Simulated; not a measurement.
A set of 12 reactions (ligand exchange), with CCSD(T)/CBS values in kJ/mol:

```tsv
reaction	ΔE
`[CH3][In]([NH2])[SiH2][TeH]` + `O[SiH3]` → `[CH3][In]([NH2])[O][SiH3]` + `[SiH3][TeH]`	-19.9
`C=C[SiH2][SiH2]O` + `O[SiH](F)F` → `C=C[SiH2]O[SiH](F)F` + `O[SiH3]`	-119.2
`B[CH](Cl)[Zn][F]` + HCl → `BCl` + `[F][Zn][CH2]Cl`	-48.6
`CCB(O)O[SiH3]` + H₂S → `CCB(S)O[SiH3]` + H₂O	61.4
`OC[SiH2][TeH]` + H₂S → `S[SiH2][TeH]` + CH₃OH	-76.0
`[SH][In]([SH])[Br]` + `O[SiH3]` → `[SiH3][O][In]([SH])[Br]` + H₂S	43.5
`CB(C)[SiH3]` + H–F → `CB(F)[SiH3]` + CH₄	-139.3
`[F][Cd][SH]` + NH₃ → `[NH2][Cd][SH]` + H–F	46.4
`[CH3][In]([SiH3])[Cl]` + `N=CCl` → `[SiH3]/N=C/Cl` + `[CH3][InH][Cl]`	-8.6
`[SiH3]CN[SiH2]Cl` + `N=C=O` → `O=C=N[SiH3]` + `CN[SiH2]Cl`	-100.5
`C[BH][GeH2][CH3]` + H–F → `[CH3][GeH2][F]` + `BC`	-68.1
`C[O][SnH]([OH])[OH]` + HBr → `[OH][SnH]([OH])[Br]` + CH₃OH	-81.6
```

Program: an electronic-structure code. Geometries: PBE0-D4/def2-TZVP. ΔE: electronic, gas phase. CCSD(T)/CBS adds triple-zeta CCSD(T) − MP2 to the extrapolated MP2 energy (def2 sets, frozen cores). This one scheme is used for every species. DFT in def2-TZVPP. B3LYP here is the variant with VWN-RPA as its local correlation; programs differ in this. def2 core potentials past Kr. For Br, Cd, Ge, In, Sn, Te outer-core shells are correlated without core-valence functions, which leaves a few kJ/mol of doubt a bond. Scalar relativity is left out up to krypton. Each species was taken in one conformer, which may not be the lowest.

Q: Give the mean, mean absolute and largest difference (level minus CCSD(T)/CBS, kJ/mol) for: B3LYP-D4, ωB97X-V, ωB97M-V, B2PLYP, PBE, r2SCAN, PBE0, HF/def2-TZVPP, SCS-MP2/def2-TZVPP, CCSD/def2-TZVPP, CCSD(T)/def2-TZVPP, HF/def2-QZVPP, SCS-MP2/def2-QZVPP, MP2/CBS(def2). (Estimate.)

A: The calculation gave: 
```tsv
level	mean	mean absolute	largest
B3LYP-D4	-1.1	4.7	-12.1
ωB97X-V	-1.1	5.1	-15.4
ωB97M-V	-0.3	4.9	-12.5
B2PLYP	-3.4	6.1	-17.2
PBE	6.1	8.2	29.4
r2SCAN	0.5	5.4	-11.5
PBE0	3.6	6.8	19.7
HF/def2-TZVPP	-12.7	21.0	-41.1
SCS-MP2/def2-TZVPP	-4.9	6.4	-14.9
CCSD/def2-TZVPP	-1.2	3.8	9.0
CCSD(T)/def2-TZVPP	0.1	2.7	-5.8
HF/def2-QZVPP	-13.2	21.8	-44.2
SCS-MP2/def2-QZVPP	-5.2	5.8	-14.3
MP2/CBS(def2)	-2.8	4.2	-9.4
```

The largest T1 diagnostic in the set is 0.018, for `N=C=O` (customary mark 0.02).

CCSD(T)/CBS is a level of theory with its own doubt, and the functionals carry their triple-zeta basis error, so these figures describe this set and don't rank the functionals.

Wall times of runs on species here (2 to 15 atoms): PBE0-D4/def2-TZVPP single point (41 runs), 0.15 to 22 s each on 2 to 4 threads, plus one NVIDIA H100 GPU for 5 of the runs; wB97X-V/def2-TZVPP single point (41 runs), 0.4 to 54 s each on 2 to 4 threads, plus one NVIDIA H100 GPU for 5 of the runs; MP2/def2-QZVPP single point (27 runs), 3.4 to 56 s each on 2 to 4 threads, plus one NVIDIA H100 GPU for 7 of the runs; PBE0-D4/def2-TZVP vibrational analysis (32 runs), 0.8 s to 2.5 min each on 2 to 4 threads, plus one NVIDIA H100 GPU for 3 of the runs. They ran on various AMD EPYC, Arm Neoverse and Intel Xeon processors (where recorded). Some hosts and some GPUs were shared, and the program was a development build.
